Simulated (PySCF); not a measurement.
## Computed properties of B(F)2(OMe) (CH₃BF₂O), SMILES FB(F)OC

B(F)2(OMe) (CH₃BF₂O), SMILES O(B(F)F)C. Coordinates come from a B3LYP-D3(BJ)/def2-SVP optimisation. One conformer was computed; it need not be the lowest. All values are computed for the isolated molecule unless a solvent is named; none is compared with measurement here.

**Structure.** All 18 harmonic modes at B3LYP-D3(BJ)/def2-SVP (PySCF) are real, so it is a minimum. With heavy atoms numbered as in [B:1]([F:2])([F:3])[O:4][CH3:5], the shortest bond between them is B1–F2 at 1.323 Å and the longest O4–C5 at 1.418 Å.

**Vibrations.** The strongest infrared lines (harmonic, unscaled, degenerate partners summed) lie at 1561 cm⁻¹ (453 km/mol, B 48 %, H 26 %, O 22 %), 1454 cm⁻¹ (365 km/mol, B 48 %, H 32 %, F 13 %), 1423 cm⁻¹ (223 km/mol, B 43 %, H 33 %, F 11 %, C 8 %). The softest mode is at 53 cm⁻¹ and the zero-point energy is 33.0 kcal/mol.

**Electronic structure.** r2SCAN/def2-TZVP (PySCF) places the frontier levels at -8.15 and 0.63 eV, a gap of 8.78 eV, and gives a dipole moment of 2.31 D and a mean polarisability of 30.0 bohr³.

**Excitations.** TDA-B3LYP/def2-SVPD (PySCF) has S1 at 8.17 eV (152 nm, f = 0.001, dark); the most intense of the 10 singlets computed lies at 9.60 eV (f = 0.16). T1 (TDA) is at 7.99 eV, 0.18 eV under S1. No vertical singlet excitation falls in the visible range (under 3.1 eV).

**NMR.** GIAO shifts at B3LYP/pcSseg-1 (PySCF) (non-relativistic, atoms alike by connectivity averaged): ¹³C at 56.8 ppm against TMS; ¹H at 4.1 ppm against TMS; ¹⁹F at -144.9 ppm against CFCl3; ¹¹B at 2.1 ppm against BF3.
